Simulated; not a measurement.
Reaction (substitution at a C–O bond): `C[O][GeH]([OH])[O]C` + `[SH][GaH][Cl]` → `C[S][GaH][Cl]` + `C[O][GeH]([OH])[OH]`

Gas-phase electronic energies from the program, PBE0-D4/def2-TZVP geometries. CCSD(T)/CBS is the MP2 limit (def2-TZVPP, def2-QZVPP) plus CCSD(T) − MP2 in def2-TZVPP, frozen cores. DFT in def2-TZVPP. For Ga, Ge outer-core shells are correlated without core-valence functions, which leaves a few kJ/mol of doubt a bond. Scalar relativity is left out up to krypton. Each species was taken in one conformer, which may not be the lowest.

```json
{"species": "`C[O][GeH]([OH])[O]C`", "PBE0 energy (Eh)": "-2383.28301"}
{"species": "`[SH][GaH][Cl]`", "PBE0 energy (Eh)": "-2784.02193"}
{"species": "`C[S][GaH][Cl]`", "PBE0 energy (Eh)": "-2823.29596"}
{"species": "`C[O][GeH]([OH])[OH]`", "PBE0 energy (Eh)": "-2344.02561"}
```

Question: Work out ΔE.

Answer: ΔE = (-2823.29596) + (-2344.02561) − (-2383.28301) − (-2784.02193) = -0.01663 Eh = -43.7 kJ/mol. CCSD(T)/CBS gives -44.2 kJ/mol.

Largest T1 diagnostic among the species: 0.012.

In def2-TZVPP, CCSD(T) changes the Hartree–Fock value by −9.5 kJ/mol (the triples alone add −1.9 kJ/mol) and MP2 changes it by −16.6 kJ/mol.

Wall times of runs on species here: PBE0-D4/def2-TZVP vibrational analysis (3 runs), 86 s to 3.4 min each. They ran on 2 to 4 threads of Arm Neoverse V1 (where recorded). Some shared hosts; development build.
